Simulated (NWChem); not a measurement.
System: Al2H2Cl4; SMILES of its parts [Cl][AlH][Cl].[Cl][AlH][Cl]

```xyz
8

Al     0.0000     1.2809     0.0000
Al     0.0000    -1.2809     0.0000
H      0.0000     0.0000     1.1660
Cl     1.8449     2.2531     0.0000
Cl    -1.8449     2.2531     0.0000
H      0.0000     0.0000    -1.1660
Cl     1.8449    -2.2531     0.0000
Cl    -1.8449    -2.2531     0.0000
```
Atoms are numbered in this order, from 1.

Level: PBE0/def2-SVP (NWChem), optimised geometry, unscaled harmonic frequencies. 

| frequency (cm⁻¹) | IR intensity (km/mol) |
|---|---|
| 43 | 1.3 |
| 51 | 0.0 |
| 102 | 0.0 |
| 116 | 0.0 |
| 149 | 33.3 |
| 160 | 29.4 |
| 168 | 0.0 |
| 294 | 0.0 |
| 465 | 131.5 |
| 569 | 0.0 |
| 632 | 155.2 |
| 637 | 0.0 |
| 642 | 0.0 |
| 855 | 350.0 |
| 1352 | 0.0 |
| 1382 | 240.5 |
| 1514 | 1268.5 |
| 1587 | 0.0 |

zero-point energy: 15.3 kcal/mol
thermal correction to the enthalpy at 298.15 K (with zero-point energy): 21.7 kcal/mol
heat capacity Cv: 27.4 cal/(mol K)
entropy at 298.15 K and 1 atm (symmetry number 4): 98.7 cal/(mol K)
dipole moment: 0.00 D

Rigid rotor and harmonic oscillator; modes under 100 cm⁻¹ make the entropy uncertain.
